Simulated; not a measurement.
# Energy profile

The step: CH₅BO ([BH2][O][CH3]) + AsH₃ → BAsH₄ ([BH2][AsH2]) + CH₄O ([CH3][OH]) (still joined by a long B–O bond); bonds formed: B1–As7, O2–H6; bonds broken: H6–As7; bonds weakened to dative contacts: B1–O2 (atoms numbered as in the saddle structure below).

```
atom    x (Å)    y (Å)    z (Å)
  B1  -0.2096   0.5454   1.0221
  O2   0.3590  -0.7947   0.5705
  C3  -0.5064  -1.5838  -0.2273
  H4  -1.3930   0.6611   0.8662
  H5   0.3013   0.9311   2.0317
  H6   0.7154   0.2653  -0.0895
 As7   0.5686   2.0545  -0.4633
  H8  -1.3857  -1.8686   0.3550
  H9   0.0381  -2.4755  -0.5382
 H10  -0.8386  -1.0334  -1.1152
 H11   2.0677   1.8131  -0.5652
 H12   0.2835   1.4854  -1.8471
```

Electronic energies by CCSD(T) at an estimated basis limit (MP2 extrapolated from triple and quadruple zeta, plus CCSD(T) − MP2 in triple zeta), on PBE0-D4/def2-TZVP structures; CH₈AsBO, closed shell; no counterpoise correction. Program: an electronic-structure code. Basis: def2-TZVPP and def2-QZVPP. Cores are frozen in the correlated methods. Filled d shells of the heavier atoms are correlated. The def2 sets are not built for correlating such inner shells, so the correlated values are less sure here. Extrapolation: Hartree–Fock as exp(−7.88 √X), correlation as X^−2.97.

(1) Give the profile in eV, counted from the separated reactants. (To be estimated.)

T1 diagnostic: at most 0.014.

## Answers

(1) By the calculation:
```json
{"point": "separated: CH₅BO (linked as [BH2][O][CH3]; B1, O2, C3, H4, H5, H8, H9, H10; singlet) + AsH₃ (H6, As7, H11, H12; singlet)", "eV": "0.000"}
{"point": "start structure", "eV": "-0.076"}
{"point": "saddle", "eV": "1.589"}
{"point": "end structure", "eV": "0.502"}
{"point": "separated: BAsH₄ (linked as [BH2][AsH2]; B1, H4, H5, As7, H11, H12; singlet) + CH₄O (linked as [CH3][OH]; O2, C3, H6, H8, H9, H10; singlet)", "eV": "1.305"}
```

For scale, one of the runs: CCSD(T)/def2-TZVPP, 253 basis functions, launched by `dft run in.yaml --threads 8 --pin off --events-out ev --progress --plain --max-ram 19148MiB`. The run took 2.2 min on 8 CPU threads of an Intel Xeon (shared host), with 5.8 GiB of host memory at its peak.
